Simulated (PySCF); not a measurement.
## Dipole moment and polarisability of TiCp*Br3

TiCp*Br3, C₁₀H₁₅Br₃Ti (singlet state).
Geometry (PBE0-D3(BJ)/def2-SVP, Å), atoms numbered from 1 in this order:
```xyz
29
C10H15Br3Ti angstrom
Ti     0.1001    0.0055   -1.6694
C     -1.4791   -2.2703    0.3999
C     -0.6734   -1.0224    0.2916
C      0.7476   -0.9369    0.3550
C      1.6800   -2.1009    0.3837
C      1.1048    0.4440    0.4003
C      2.4710    1.0050    0.6007
C     -0.0934    1.2102    0.3242
C     -0.1680    2.6961    0.4179
C     -1.1925    0.3032    0.2411
C     -2.6377    0.6591    0.1438
H     -1.6674   -2.4913    1.4641
H     -0.9602   -3.1316   -0.0400
H     -2.4490   -2.1740   -0.1049
H      2.6877   -1.8147    0.0565
H      1.3315   -2.9033   -0.2823
H      1.7530   -2.5180    1.4017
H      2.6135    1.9374    0.0377
H      2.6286    1.2268    1.6695
H      3.2497    0.3030    0.2783
H      0.6508    3.1792   -0.1328
H     -0.0942    3.0078    1.4732
H     -1.1118    3.0814    0.0128
H     -2.7738    1.6744   -0.2500
H     -3.1189    0.6057    1.1343
H     -3.1725   -0.0293   -0.5261
Br     2.3011   -0.0061   -2.5527
Br    -0.9244    1.8520   -2.7455
Br    -0.9226   -1.8344   -2.7522
```

Level: wB97X-D/def2-SVPD (PySCF), static field, nuclei fixed, core orbitals frozen in the response. The polarisability tensor in these axes (au):

```
x   216.16   0.46   0.82
y     0.46 215.99   0.00
z     0.82   0.00 206.58
```

**Question.** What are the eigenvalues, a third of the trace, and Δα (Δα² = ½Σ(αi − αj)² over the three pairs)?

**Answer.** Principal values 206.51, 215.64 and 216.59 au; mean 212.91 au = 31.55 Å³ = 35.10 × 10⁻⁴⁰ C²·m²/J; Δα = 9.64 au (5 % of the mean).

**Question.** What is the dipole moment, and where does it point?

**Answer.** (-0.38, -0.05, 6.26) D, 6.27 D in size, pointing from the negative to the positive side. Measured along this direction, the outermost atoms are Br28, Br27 and Br29 at the negative end and H12 and H19 at the positive end.

**Question.** Molar refractivity from α?

**Answer.** Lorentz–Lorenz: R = (4π/3)N_A α = 2.5225 cm³/(mol·Å³) × 31.55 Å³ = 79.6 cm³/mol, in the limit of long wavelengths.

**Question.** What would n − 1 = 2πNα be for an ideal gas of these molecules at 298.15 K and 1 atm, electronic part alone?

**Answer.** N = p/kT = 2.4615 × 10¹⁹ cm⁻³, so n − 1 = 2π × N × 31.55 × 10⁻²⁴ cm³ = 4880 × 10⁻⁶ at long wavelengths.

**Question.** Form Σ f/ω² (atomic units) for the 15 lowest TDDFT singlets, given as eV and f, and set it beside the mean polarisability, which is this sum over all singlets: 3.00, 0.0003; 3.11, 0.0083; 3.20, 0.0120; 3.21, 0.0112; 3.33, 0.0083; 3.37, 0.0111; 3.96, 0.0275; 3.96, 0.0268; 4.04, 0.0004; 4.16, 0.0002; 4.26, 0.0023; 4.29, 0.0014; 4.32, 0.0015; 4.43, 0.0000; 4.48, 0.0010.

**Answer.** They add up to 6.44 au, 3.0 % of the 212.91 au; the largest single term is 1.30 au, from the state at 3.96 eV. Terms in order: 0.02, 0.63, 0.87, 0.81, 0.55, 0.72, 1.30, 1.26, 0.02, 0.01, 0.09, 0.06, 0.06, 0.00, 0.04 au. Higher excitations give the rest. The strengths listed sum to 0.112.

Geometry: PBE0-D3(BJ)/def2-SVP; no solvent, vibrations or thermal averaging. The calculation is non-relativistic, for bromine too.

Timing: the TDDFT wB97X-D/def2-SVPD run behind this (29 atoms in its input) took 5 min of wall time on 2 threads of Intel Xeon 6975P-C, with a peak memory of 4.8 GiB. The host was shared with other jobs.
